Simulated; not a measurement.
Input (B3LYP-D3(BJ)/def2-TZVP):

Input:
```yaml
crystal:
  periodic: [false, false, false]
  atoms:
    - {symbol: Hf, position_ang: [-0.16360886, 0.16043216, -0.15910047]}
    - {symbol: O, position_ang: [1.39902813, 0.20288304, -1.03178354]}
    - {symbol: O, position_ang: [-1.23374247, -0.28405711, 1.20575092]}
basis:
  gaussian:
    orbitals: def2-TZVP
hamiltonian:
  xc: b3lyp
  dispersion: d3bj
magnetization: {spin_polarized: true, initial_magnetization: 2}
relax: {f_tol: 0.002, max_steps: 150}
```

End of the output:

```
these checks for a lower state are left out or cut short: starts, cluster_reference, orbital_swaps, neighbouring_geometries, increment
integrals: 0.03 GiB planned
675 factors; their error is unknown
mean field: 0.35 GiB planned
mean field -5402.08146114 eV, -198.5228320345 hartree, gradient 2.4e-5 eV, S^2 2.026820; 0 other end points of the search recorded, 0 dependent functions left out
the calculation of the forces begins
reference -5402.08168238 eV, -198.5228401648 hartree; 15, 13 occupied and 87, 89 virtual orbitals, 675 factors
relax step   6: F+E_penalty+E_count = -5402.16773605 eV  Δ(F+E_penalty+E_count) = -1.168e-2 eV  max|allowed force component| = 3.937e-2 eV/Å  Δτ_max = 0.0632 Å  (48 SCF iters, accepted)
these checks for a lower state are left out or cut short: starts, cluster_reference, orbital_swaps, neighbouring_geometries, increment
integrals: 0.03 GiB planned
675 factors; their error is unknown
mean field: 0.35 GiB planned
mean field -5402.08155306 eV, -198.5228354125 hartree, gradient 1.4e-5 eV, S^2 2.026790; 0 other end points of the search recorded, 0 dependent functions left out
the calculation of the forces begins
reference -5402.08177422 eV, -198.5228435402 hartree; 15, 13 occupied and 87, 89 virtual orbitals, 675 factors
relax step   7: F+E_penalty+E_count = -5402.16791612 eV  Δ(F+E_penalty+E_count) = -1.801e-4 eV  max|allowed force component| = 3.461e-3 eV/Å  Δτ_max = 0.0079 Å  (45 SCF iters, accepted)
these checks for a lower state are left out or cut short: starts, cluster_reference, orbital_swaps, neighbouring_geometries, increment
integrals: 0.03 GiB planned
675 factors; their error is unknown
mean field: 0.35 GiB planned
mean field -5402.08154894 eV, -198.5228352613 hartree, gradient 1.2e-5 eV, S^2 2.026756; 0 other end points of the search recorded, 0 dependent functions left out
the calculation of the forces begins
reference -5402.08177011 eV, -198.5228433891 hartree; 15, 13 occupied and 87, 89 virtual orbitals, 675 factors
relax step   8: F+E_penalty+E_count = -5402.16791397 eV  Δ(F+E_penalty+E_count) = +2.154e-6 eV  max|allowed force component| = 8.680e-3 eV/Å  Δτ_max = 0.0002 Å  (47 SCF iters, rejected (line search))
these checks for a lower state are left out or cut short: starts, cluster_reference, orbital_swaps, neighbouring_geometries, increment
integrals: 0.03 GiB planned
675 factors; their error is unknown
mean field: 0.35 GiB planned
mean field evaluation 96: about -5402.0685 eV, gradient 1.1e-1 eV
mean field -5402.08155204 eV, -198.5228353751 hartree, gradient 1.5e-5 eV, S^2 2.026782; 0 other end points of the search recorded, 0 dependent functions left out
the calculation of the forces begins
reference -5402.08177320 eV, -198.5228435027 hartree; 15, 13 occupied and 87, 89 virtual orbitals, 675 factors
relax step   9: F+E_penalty+E_count = -5402.16791657 eV  Δ(F+E_penalty+E_count) = -4.496e-7 eV  max|allowed force component| = 6.633e-4 eV/Å  Δτ_max = 0.0001 Å  (32 SCF iters, accepted)
integrals: 0.03 GiB planned
675 factors; their error is unknown
mean field: 0.35 GiB planned
mean field evaluation 128: about -5401.9426 eV, gradient 1.5e0 eV
mean field -5402.08155204 eV, -198.5228353751 hartree, gradient 1.5e-5 eV, S^2 2.026782; 4 other end points of the search recorded, 0 dependent functions left out
the calculation of the forces begins
reference -5402.08177320 eV, -198.5228435027 hartree; 15, 13 occupied and 87, 89 virtual orbitals, 675 factors
Total energy: -5402.16813774 eV, -198.5260173408 hartree
Atom 0 at    -0.478917     0.417758    -0.474073 Å, force    -0.000052     0.000037    -0.000042 eV/Å
Atom 1 at     1.303793     0.027443    -0.659363 Å, force    -0.000611    -0.000138     0.000566 eV/Å
Atom 2 at    -0.823199    -0.365942     1.148303 Å, force     0.000663     0.000101    -0.000524 eV/Å
Dipole moment:    -0.617032     0.503582    -0.616408 e Å
```

The spin state was set by rule to the triplet, an excited state: the ground state of the HfO2 molecule is a closed-shell singlet. Other spins were not relaxed.
